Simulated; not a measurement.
Results of a calculation; reference values are marked as such.
Species: Cn. Configuration: [Rn] 5f14 6d8 7s2 7p2 (a chosen configuration; the ground configuration is not known). Level of theory: scalar-relativistic Kohn-Sham, BP86, spin-polarised, spherical densities, finite nucleus; open shells are filled with parallel spins first (spin-orbit coupling, left out, can overturn this in heavy ions); Fermi nuclear charge, rms radius 6.07 fm (estimated from 0.836 A^(1/3) + 0.57 fm) (a radial shooting solver on a logarithmic mesh with Libxc functionals).

Local quantities along the radius. ELF = 1/(1 + alpha^2) is the electron localisation function; alpha = (tau - tau_W)/tau_unif compares the Pauli kinetic energy density with that of the uniform gas (summed over spins); s = |grad rho|/(2 (3 pi^2)^(1/3) rho^(4/3)) is the reduced gradient; -r V(r) is the screened charge that the Kohn-Sham potential of spin up presents (atomic units); 4 pi r^2 rho is in e/bohr. tau is taken from the large components.

r (bohr)	ELF	alpha	s	-r V(r)	4 pi r^2 rho
0.000621	1.000	0.01235	1.185	111.5	42.12
0.000862	1.000	0.01579	1.023	111.3	59.02
0.001187	1.000	0.02092	0.9036	111.0	79.96
0.001648	0.999	0.02950	0.8169	110.5	105.6
0.002288	0.998	0.04476	0.7642	109.9	133.4
0.003176	0.994	0.07465	0.7440	109.1	158.8
0.004409	0.981	0.1402	0.7548	108.1	175.0
0.00612	0.917	0.3002	0.7869	106.7	175.4
0.008428	0.685	0.6778	0.7933	104.9	161.3
0.0117	0.376	1.290	0.6514	102.5	147.9
0.01624	0.384	1.267	0.3749	99.48	161.7
0.02255	0.651	0.7328	0.2893	95.67	207.0
0.0313	0.752	0.5743	0.3915	90.88	235.0
0.04345	0.521	0.9586	0.4802	85.01	204.9
0.05983	0.362	1.329	0.2753	78.17	188.1
0.08306	0.652	0.7299	0.2257	70.15	230.1
0.1153	0.578	0.8549	0.4077	61.09	202.6
0.1601	0.360	1.332	0.2228	51.34	159.6
0.2222	0.693	0.6663	0.2552	41.53	181.2
0.3084	0.454	1.097	0.5165	32.15	107.4
0.4248	0.427	1.158	0.2086	23.88	73.84
0.5897	0.632	0.7637	0.3535	16.39	68.20
0.8186	0.450	1.105	0.4793	10.49	37.42
1.136	0.519	0.9619	0.5047	6.439	20.54
1.577	0.492	1.017	0.6466	3.780	10.29
2.172	0.445	1.118	0.8217	2.229	4.587
3.016	0.447	1.113	1.116	1.366	1.748
4.186	0.450	1.107	1.599	0.8994	0.5742
5.811	0.283	1.591	2.956	0.5811	0.1367
8.067	0.042	4.788	7.475	0.3021	0.01576
11.2	0.001	31.02	25.77	0.1979	0.0006689

On this mesh the ELF has minima near r = 0.014, 0.060, 0.16, 0.36, 0.82 bohr, which separate the shells, and maxima near 0.031 (0.75), 0.098 (0.69), 0.22 (0.69), 0.59 (0.63), 1.3 (0.53), 3.6 (0.45).

Timing: the calculation behind this took 0.36 s of wall time on one thread (processor not recorded).
